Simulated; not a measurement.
All-electron atom: Mt in [Rn] 5f14 6d7 7s2 (a chosen configuration; the ground configuration is not known).

Calculated with a radial shooting solver on a logarithmic mesh with Libxc functionals: Dirac Kohn-Sham, PBEsol, spin-unpolarised, spherical densities, finite nucleus; open shells fill j = l - 1/2 first; Fermi nuclear charge, rms radius 6.02 fm (estimated from 0.836 A^(1/3) + 0.57 fm).

Energy parts (eV):
part                       energy
total                 -1195679.59
kinetic                1656324.97
electron-nucleus      -3265035.05
Hartree                 430854.14
exchange-correlation    -17823.64

Orbitals (lengths in bohr, moments of r in powers of bohr; <r^-3> diverges for s and p1/2; r(90%) holds 90 % of the orbital's charge):
orbital  occ.  eigenvalue (eV)  <r^-3>   <1/r>  r(90%)  small-component weight
1s1/2       2        -177727.1       -   173.5  0.0196                1.92e-01
2s1/2       2        -35625.51       -   46.04  0.0684                4.70e-02
2p1/2       2        -34674.84       -   46.51  0.0579                4.76e-02
2p3/2       4        -25383.79   66660   27.82  0.0751                3.67e-02
3s1/2       2        -9463.531       -   16.25   0.167                1.65e-02
3p1/2       2        -9000.001       -   16.27   0.159                1.66e-02
3p3/2       4        -6768.270   17870   11.29   0.190                1.33e-02
3d3/2       4        -6037.852    3233   11.20   0.169                1.32e-02
3d5/2       6        -5643.137    2204   10.41   0.177                1.25e-02
4s1/2       2        -2653.252       -   6.932   0.345                6.37e-03
4p1/2       2        -2428.322       -   6.852   0.343                6.29e-03
4p3/2       4        -1799.700    5167   5.156   0.402                5.04e-03
4d3/2       4        -1447.687   909.6   4.989   0.399                4.81e-03
4d5/2       6        -1343.179   598.3   4.709   0.415                4.55e-03
4f5/2       6        -880.2214   161.2   4.492   0.399                4.20e-03
4f7/2       8        -849.8363   146.8   4.387   0.406                4.09e-03
5s1/2       2        -663.3489       -   3.193   0.675                2.37e-03
5p1/2       2        -564.4687       -   3.089   0.693                2.26e-03
5p3/2       4        -388.5326    1437   2.430   0.812                1.75e-03
5d3/2       4        -244.1382   225.6   2.222   0.882                1.52e-03
5d5/2       6        -218.8540   145.0   2.106   0.920                1.41e-03
6s1/2       2        -110.6166       -   1.387    1.42                6.59e-04
6p1/2       2         -76.7965       -   1.271    1.54                5.66e-04
5f5/2       6         -51.4435   27.11   1.700    1.17                9.68e-04
5f7/2       8         -46.5289   24.13   1.654    1.20                9.26e-04
6p3/2       4         -43.3702   251.9  0.9833    1.91                3.76e-04
7s1/2       2          -8.0305       -  0.4726    3.98                8.55e-05
6d3/2       4          -7.0891   20.81  0.6877    2.93                1.84e-04
6d5/2       3          -4.9068   11.85  0.6260    3.26                1.53e-04
7p1/2       0          -2.4385       -  0.3512    5.62                4.44e-05

The highest occupied level is 6d5/2 at -4.907 eV. The density falls to 0.001 e/bohr^3 at r = 4.54 bohr. The electron density at the nucleus is 2.67e+07 e/bohr^3. Summed over all electrons, <r^2> = 81.86 bohr^2, which gives a Langevin (diamagnetic) susceptibility term of -64.8 x 10^-6 cm^3/mol.

Cost: the calculation behind this took 0.3 s (wall time) on one thread (processor not recorded).
